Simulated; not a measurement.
Reaction (formal exchange of groups at a C–C bond): `CCC(C)CS` + `CB(O)S` → `CCB(O)S` + `CCCCS`

Calculated with an electronic-structure code (gas phase, PBE0-D4/def2-TZVP geometries, no zero-point term in ΔE). CCSD(T)/CBS adds triple-zeta CCSD(T) − MP2 to the extrapolated MP2 energy (def2 sets, frozen cores). Functionals use def2-TZVPP. B3LYP here is the variant with VWN-RPA as its local correlation; programs differ in this. One conformer a species, not always the lowest.

```json
{"level": "revPBE-D4", "ΔE (kJ/mol)": "13.5", "difference from CCSD(T)/CBS": "0.7"}
{"level": "r2SCAN-D4", "ΔE (kJ/mol)": "12.2", "difference from CCSD(T)/CBS": "-0.6"}
{"level": "B3LYP-D4", "ΔE (kJ/mol)": "11.1", "difference from CCSD(T)/CBS": "-1.7"}
{"level": "ωB97X-V", "ΔE (kJ/mol)": "11.3", "difference from CCSD(T)/CBS": "-1.5"}
{"level": "ωB97M-V", "ΔE (kJ/mol)": "12.7", "difference from CCSD(T)/CBS": "-0.1"}
{"level": "B2PLYP", "ΔE (kJ/mol)": "8.8", "difference from CCSD(T)/CBS": "-4.0"}
{"level": "revPBE", "ΔE (kJ/mol)": "3.8", "difference from CCSD(T)/CBS": "-9.0"}
{"level": "CAM-B3LYP", "ΔE (kJ/mol)": "7.1", "difference from CCSD(T)/CBS": "-5.7"}
{"level": "LC-ωPBE", "ΔE (kJ/mol)": "8.1", "difference from CCSD(T)/CBS": "-4.7"}
{"level": "CCSD/def2-SVP", "ΔE (kJ/mol)": "10.8", "difference from CCSD(T)/CBS": "-2.0"}
{"level": "CCSD(T)/CBS", "ΔE (kJ/mol)": "12.8", "difference from CCSD(T)/CBS": "0"}
```

Largest T1 diagnostic among the species: 0.012.

In def2-TZVPP, CCSD(T) changes the Hartree–Fock value by +12.7 kJ/mol (the triples alone add +2.1 kJ/mol) and MP2 changes it by +15.4 kJ/mol. The D4 term adds +6.3 kJ/mol with B3LYP and +3.6 kJ/mol with PBE0; it sums over pairs of atoms, weighted by their polarisabilities, and B3LYP, whose exchange is more repulsive, gets the larger term. Leaving LDA and LC-ωPBE aside and taking each functional with its dispersion term where it has one, the values, not all of them listed here, spread over 5.0 kJ/mol, from B2PLYP to B97M-V. LDA lies +9.2 kJ/mol from PBE without D4.

CCSD(T)/CBS has its own doubt, a few kJ/mol and more with outer-core shells, so smaller differences from it don't rank the levels.

Wall times of runs on species here (9 to 18 atoms): revPBE-D4/def2-TZVPP single point (4 runs), 1.7 to 3.1 s each on 2 to 4 threads, plus one NVIDIA H100 GPU for one of the runs; CCSD(T)/def2-SVP single point (4 runs), 2.5 to 12 s each on 2 to 4 threads, plus one NVIDIA H100 GPU for one of the runs; wB97X-V/def2-TZVPP single point (4 runs), 6 to 12 s each on 2 to 4 threads, plus one NVIDIA H100 GPU for one of the runs; PBE0-D4/def2-TZVP vibrational analysis (3 runs), 87 s to 4.7 min each on 2 to 4 threads. They ran on AMD EPYC 7R13 or Arm Neoverse V1 (where recorded). Some hosts and some GPUs were shared, and the program was a development build.
